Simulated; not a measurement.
All-electron atom: Ge3+ in [Ar] 3d8 4s1 4p2 (not the ground configuration). All-electron calculation, Dirac Kohn-Sham, PBE, spin-unpolarised, spherical densities, point nucleus; open shells fill j = l - 1/2 first. Program: a radial shooting solver on a logarithmic mesh with Libxc functionals.

Unscreened Slater integrals over Kohn-Sham orbitals (cm^-1). Large and small components are both included. Empty in this configuration: 4p3/2.

integral          value
F0(4p1/2,4p1/2)  102300
F0(4p1/2,4s1/2)  108130
G1(4p1/2,4s1/2)   73312
F0(4p1/2,3d5/2)  131290
G3(4p1/2,3d5/2)  9868.3
F0(4p1/2,3d3/2)  131370
G1(4p1/2,3d3/2)   10665
F0(4p1/2,4p3/2)  101690
G2(4p1/2,4p3/2)   54151
F0(4s1/2,4s1/2)  115340
F0(4s1/2,3d5/2)  145660
G2(4s1/2,3d5/2)   13942
F0(4s1/2,3d3/2)  145750
G2(4s1/2,3d3/2)   13809
F0(4s1/2,4p3/2)  107380
G1(4s1/2,4p3/2)   72327
F0(3d5/2,3d5/2)  300630
F2(3d5/2,3d5/2)  143530
F4(3d5/2,3d5/2)   90206
F0(3d5/2,3d3/2)  301450
F2(3d5/2,3d3/2)  143880
G2(3d5/2,3d3/2)  143640
G4(3d5/2,3d3/2)   90281
F0(3d5/2,4p3/2)  129900
F2(3d5/2,4p3/2)   29536
G1(3d5/2,4p3/2)   10402
G3(3d5/2,4p3/2)  9589.8
F0(3d3/2,3d3/2)  302280
F2(3d3/2,3d3/2)  144230
F0(3d3/2,4p3/2)  129970
F2(3d3/2,4p3/2)   29390
G1(3d3/2,4p3/2)   10313
G3(3d3/2,4p3/2)  9514.1
F0(4p3/2,4p3/2)  101090
F2(4p3/2,4p3/2)   53876

Time and hardware: the calculation behind this took 0.1 s on one thread (processor not recorded).
